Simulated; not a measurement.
All-electron atom: Cf III in [Xe] 4f14 5d10 5f10 6s1 6p6 6f1 (not the ground configuration). Calculated with a radial shooting solver on a logarithmic mesh with Libxc functionals: Dirac Kohn-Sham, BLYP, spin-unpolarised, spherical densities, point nucleus; open shells fill j = l - 1/2 first.

Unscreened Slater integrals over Kohn-Sham orbitals (eV). Large and small components are both included. Empty in this configuration: 7s1/2.

integral            value
F0(6f5/2,6f5/2)    4.2884
F2(6f5/2,6f5/2)    2.3358
F4(6f5/2,6f5/2)    1.5537
F0(6f5/2,5f7/2)    5.5143
F2(6f5/2,5f7/2)   0.59856
F4(6f5/2,5f7/2)   0.20421
G2(6f5/2,5f7/2)   0.15410
G4(6f5/2,5f7/2)   0.11700
G6(6f5/2,5f7/2)  0.090428
F0(6f5/2,5f5/2)    5.5200
F2(6f5/2,5f5/2)   0.57661
F4(6f5/2,5f5/2)   0.19560
G0(6f5/2,5f5/2)   0.14549
G2(6f5/2,5f5/2)   0.15185
G4(6f5/2,5f5/2)   0.11471
F0(6f5/2,6p3/2)    5.4304
F2(6f5/2,6p3/2)   0.93898
G2(6f5/2,6p3/2)   0.15523
G4(6f5/2,6p3/2)   0.11991
F0(6f5/2,7s1/2)    5.1876
G3(6f5/2,7s1/2)    1.2064
F0(5f7/2,5f7/2)    21.387
F2(5f7/2,5f7/2)    10.534
F4(5f7/2,5f7/2)    6.8478
F6(5f7/2,5f7/2)    5.0167
F0(5f7/2,5f5/2)    21.693
F2(5f7/2,5f5/2)    10.694
F4(5f7/2,5f5/2)    6.9567
G2(5f7/2,5f5/2)    10.678
G4(5f7/2,5f5/2)    6.9482
G6(5f7/2,5f5/2)    5.0927
F0(5f7/2,6p3/2)    16.606
F2(5f7/2,6p3/2)    7.1802
G2(5f7/2,6p3/2)    4.5908
G4(5f7/2,6p3/2)    3.3997
F0(5f7/2,7s1/2)    9.8873
G3(5f7/2,7s1/2)   0.66687
F0(5f5/2,5f5/2)    22.012
F2(5f5/2,5f5/2)    10.870
F4(5f5/2,5f5/2)    7.0784
F0(5f5/2,6p3/2)    16.734
F2(5f5/2,6p3/2)    7.1105
G2(5f5/2,6p3/2)    4.3897
G4(5f5/2,6p3/2)    3.2747
F0(5f5/2,7s1/2)    9.9169
G3(5f5/2,7s1/2)   0.63008
F0(6p3/2,6p3/2)    14.598
F2(6p3/2,6p3/2)    7.9952
F0(6p3/2,7s1/2)    9.4471
G1(6p3/2,7s1/2)    1.3198
F0(7s1/2,7s1/2)    7.8947

Run time: the run behind this needed 0.36 s of wall time on one thread (processor not recorded).
